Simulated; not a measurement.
The numbers below are computed, except where a source is named.
Bi2+, configuration [Xe] 4f14 5d10 6s1 6p1 6d1 (not the ground configuration). Code: a radial shooting solver on a logarithmic mesh with Libxc functionals. Model: scalar-relativistic Kohn-Sham, BLYP, spin-unpolarised, spherical densities, finite nucleus; Fermi nuclear charge, rms radius 5.5211 fm.

Radial electron density D(r) = 4 pi r^2 rho(r):

| r (bohr) | D(r) (e/bohr) |
|---|---|
| 0.0007075 | 7.932 |
| 0.0008303 | 10.04 |
| 0.0009821 | 12.79 |
| 0.001153 | 16.05 |
| 0.001353 | 20.02 |
| 0.001587 | 24.84 |
| 0.001863 | 30.60 |
| 0.002186 | 37.39 |
| 0.002586 | 45.67 |
| 0.003034 | 54.63 |
| 0.003561 | 64.49 |
| 0.004179 | 75.00 |
| 0.004904 | 85.68 |
| 0.005754 | 95.92 |
| 0.006807 | 105.3 |
| 0.007988 | 112.0 |
| 0.009374 | 115.8 |
| 0.011 | 116.2 |
| 0.01291 | 113.6 |
| 0.01515 | 108.9 |
| 0.01792 | 104.4 |
| 0.02103 | 103.2 |
| 0.02468 | 107.6 |
| 0.02896 | 118.6 |
| 0.03399 | 134.2 |
| 0.0402 | 150.0 |
| 0.04718 | 157.8 |
| 0.05537 | 154.4 |
| 0.06497 | 141.7 |
| 0.07625 | 128.1 |
| 0.08948 | 123.9 |
| 0.1058 | 133.3 |
| 0.1242 | 145.9 |
| 0.1458 | 146.5 |
| 0.1711 | 127.8 |
| 0.2007 | 100.8 |
| 0.2356 | 85.07 |
| 0.2787 | 89.29 |
| 0.327 | 99.36 |
| 0.3837 | 96.44 |
| 0.4503 | 76.83 |
| 0.5285 | 52.52 |
| 0.6251 | 35.41 |
| 0.7336 | 28.89 |
| 0.8609 | 26.00 |
| 1.01 | 21.88 |
| 1.186 | 16.09 |
| 1.391 | 10.44 |
| 1.646 | 6.065 |
| 1.931 | 3.515 |
| 2.266 | 2.075 |
| 2.66 | 1.278 |
| 3.121 | 0.8198 |
| 3.663 | 0.5329 |
| 4.333 | 0.3246 |
| 5.085 | 0.1803 |
| 5.967 | 0.08270 |
| 7.002 | 0.02922 |
| 8.217 | 0.007483 |
| 9.643 | 0.001311 |
| 11.41 | 0.0001304 |

D(r) has 4 maxima, at r = 0.0103, 0.0487, 0.136, 0.346 bohr, and minima at 0.0202, 0.0867, 0.245 bohr, inside which lie 1.87, 10.95, 30.01 electrons.

The calculation behind this needed 0.17 s on one thread (processor not recorded).
